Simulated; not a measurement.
Results of a calculation; reference values are marked as such.
Ionisation ladder of silver, from Ag XXIX to Ag XXXIV. Each ion is in the ground configuration listed by NIST, and IE = E(next ion) - E(this ion). Code: a radial shooting solver on a logarithmic mesh with Libxc functionals. Model: non-relativistic Kohn-Sham, LDA (Slater exchange, Perdew-Wang correlation), spin-polarised, spherical densities, point nucleus; open shells are filled with parallel spins first (spin-orbit coupling, left out, can overturn this in heavy ions); relativity is left out, which matters for an element this heavy.

species    configuration  IE, Delta-SCF (eV)  <r> HOMO (bohr)  IE, NIST (eV)       kind  error (eV)
Ag XXIX         [Ar] 3d1              1533.4            0.295           1535     theory        -1.6
Ag XXX              [Ar]              1741.8            0.331           1747  semi-emp.        -5.2
Ag XXXI     [Ne] 3s2 3p5              1808.5            0.328           1811  semi-emp.        -2.0
Ag XXXII    [Ne] 3s2 3p4              1874.7            0.325           1888  semi-emp.       -13.3
Ag XXXIII   [Ne] 3s2 3p3              1960.9            0.322           1979  semi-emp.       -18.1
Ag XXXIV    [Ne] 3s2 3p2              2030.2            0.320           2077  semi-emp.       -46.8

Reference values: NIST Atomic Spectra Database (exp. = measured, semi-emp. = semi-empirical, theory = theoretical value adopted there). Errors are taken from the NIST values before rounding. The ionisation energy per charge of the ion left behind rises most, in proportion, at Ag XXX ([Ar]), from 52.877 to 58.058 eV. Against the entries that are not theoretical the mean signed error is -0.9 % and the largest -2.3 %. Relativity is left out here, which matters for elements this heavy. Open shells are spherical and high-spin; term and fine-structure splittings are not resolved.

Cost: 7 timed runs behind this took 0.08 to 3.6 s of wall time each (median 0.09 s), on one thread (processor not recorded).
